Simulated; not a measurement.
Lr I, 103 electrons, occupied as [Rn] 5f14 7s2 7p1.

Method: scalar-relativistic Kohn-Sham, PBEsol, spin-unpolarised, spherical densities, finite nucleus; Fermi nuclear charge, rms radius 5.95 fm (estimated from 0.836 A^(1/3) + 0.57 fm); computed with a radial shooting solver on a logarithmic mesh with Libxc functionals.

Energy parts (Ry):
part                        energy
total                  -74966.8833
kinetic                 93174.4822
electron-nucleus      -194409.7999
Hartree                 27415.3713
exchange-correlation    -1146.9370

Orbitals (lengths in bohr, moments of r in powers of bohr):
| orbital | occ. | eigenvalue (Ry) | <r^4> |
|---|---|---|---|
| 1s | 2 | -11296.94 | 1.045e-07 |
| 2s | 2 | -2210.640 | 0.00001346 |
| 2p | 6 | -1751.434 | 0.00001404 |
| 3s | 2 | -577.6414 | 0.0004738 |
| 3p | 6 | -453.3100 | 0.0006261 |
| 3d | 10 | -363.8109 | 0.0004931 |
| 4s | 2 | -156.5186 | 0.009072 |
| 4p | 6 | -116.1089 | 0.01351 |
| 4d | 10 | -82.00458 | 0.01651 |
| 4f | 14 | -48.17906 | 0.01620 |
| 5s | 2 | -36.75735 | 0.1429 |
| 5p | 6 | -23.65939 | 0.2481 |
| 5d | 10 | -11.80520 | 0.4694 |
| 6s | 2 | -5.39245 | 3.405 |
| 6p | 6 | -2.38630 | 9.906 |
| 5f | 14 | -1.05818 | 3.078 |
| 7s | 2 | -0.48345 | 246.7 |
| 7p | 1 | -0.14000 | 1574 |

The highest occupied level is 7p at -1.905 eV. For comparison, the ionisation energy in NIST's Atomic Spectra Database is 4.96 eV (measured). In exact Kohn-Sham theory the highest level is minus the ionisation energy, but local and semilocal functionals leave it too shallow, through self-interaction and a potential that decays too fast; potentials with the right tail come closer. The electron density at the nucleus is 1.779e+07 e/bohr^3 (large components only). Summed over all electrons, <r^2> = 103.1 bohr^2, which gives a Langevin (diamagnetic) susceptibility term of -81.6 x 10^-6 cm^3/mol. The density falls to 0.001 e/bohr^3 at r = 5.28 bohr.

Beside tabulated values, note that spin-unpolarised runs miss the spin-polarisation part of the exchange energy of open shells, and scalar-relativistic runs lack spin-orbit coupling.

The calculation behind this took 0.2 s (wall time) on one thread (processor not recorded).
